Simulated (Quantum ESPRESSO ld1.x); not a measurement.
Values are calculated unless marked as measured or tabulated.
Species: Md18+. Configuration: [Hg] 5f3.

Level of theory: Dirac Kohn-Sham, relativistic LDA (MacDonald-Vosko exchange, VWN5 correlation), spin-unpolarised, spherical densities, point nucleus; open shells fill j = l - 1/2 first (ld1.x of Quantum ESPRESSO 7.5).

Energy parts (eV):
| part | energy |
|---|---|
| total | -969839 |
| kinetic | 1261786 |
| electron-nucleus | -2543350 |
| Hartree | 323712 |
| exchange-correlation | -11987 |

Orbitals (lengths in bohr, moments of r in powers of bohr):
| orbital | occ. | eigenvalue (eV) | <r^4> | <1/r> | <r> |
|---|---|---|---|---|---|
| 1s1/2 | 2 | -145403.847 | 1.185e-07 | 147.2 | 0.01184 |
| 2s1/2 | 2 | -28503.960 | 0.00001527 | 38.01 | 0.04879 |
| 2p1/2 | 2 | -27559.724 | 8.494e-06 | 37.75 | 0.03899 |
| 2p3/2 | 4 | -21498.250 | 0.00001905 | 25.32 | 0.05048 |
| 3s1/2 | 2 | -7697.615 | 0.0005417 | 13.63 | 0.1277 |
| 3p1/2 | 2 | -7273.518 | 0.0004519 | 13.49 | 0.1193 |
| 3p3/2 | 4 | -5840.039 | 0.0008109 | 10.18 | 0.1398 |
| 3d3/2 | 4 | -5204.143 | 0.0004990 | 10.09 | 0.1198 |
| 3d5/2 | 6 | -4929.546 | 0.0005856 | 9.492 | 0.1257 |
| 4s1/2 | 2 | -2344.149 | 0.01045 | 5.854 | 0.2749 |
| 4p1/2 | 2 | -2148.809 | 0.01040 | 5.728 | 0.2718 |
| 4p3/2 | 4 | -1755.840 | 0.01741 | 4.589 | 0.3107 |
| 4d3/2 | 4 | -1456.006 | 0.01717 | 4.425 | 0.3035 |
| 4d5/2 | 6 | -1386.204 | 0.01963 | 4.213 | 0.3145 |
| 4f5/2 | 6 | -989.721 | 0.01768 | 3.987 | 0.2958 |
| 4f7/2 | 8 | -970.023 | 0.01882 | 3.908 | 0.3010 |
| 5s1/2 | 2 | -827.341 | 0.1581 | 2.704 | 0.5500 |
| 5p1/2 | 2 | -745.315 | 0.1784 | 2.593 | 0.5640 |
| 5p3/2 | 4 | -636.967 | 0.2872 | 2.171 | 0.6370 |
| 5d3/2 | 4 | -516.352 | 0.3822 | 1.992 | 0.6771 |
| 5d5/2 | 6 | -499.041 | 0.4304 | 1.915 | 0.6983 |
| 6s1/2 | 2 | -383.262 | 1.847 | 1.364 | 1.030 |
| 5f5/2 | 3 | -355.765 | 0.7590 | 1.626 | 0.7905 |
| 5f7/2 | 0 | -351.960 | 0.7957 | 1.602 | 0.8006 |
| 6p1/2 | 0 | -350.353 | 2.216 | 1.296 | 1.076 |
| 6p3/2 | 0 | -316.187 | 3.234 | 1.143 | 1.185 |
| 7s1/2 | 0 | -223.556 | 13.11 | 0.8261 | 1.690 |

The highest occupied level is 5f5/2 at -355.77 eV. For comparison, the ionisation energy in NIST's Atomic Spectra Database is 386 eV (theoretical). In exact Kohn-Sham theory the highest level is minus the ionisation energy, but local and semilocal functionals leave it too shallow, through self-interaction and a potential that decays too fast; potentials with the right tail come closer. Summed over all electrons, <r^2> = 16.75 bohr^2, which gives a Langevin (diamagnetic) susceptibility term of -13.3 x 10^-6 cm^3/mol.

Beside tabulated values, note that spin-unpolarised runs miss the spin-polarisation part of the exchange energy of open shells.

Run time: the run behind this took 0.97 s of wall time on one thread of Intel Xeon at 2.6 GHz. The host was shared with other jobs, which can slow a run.
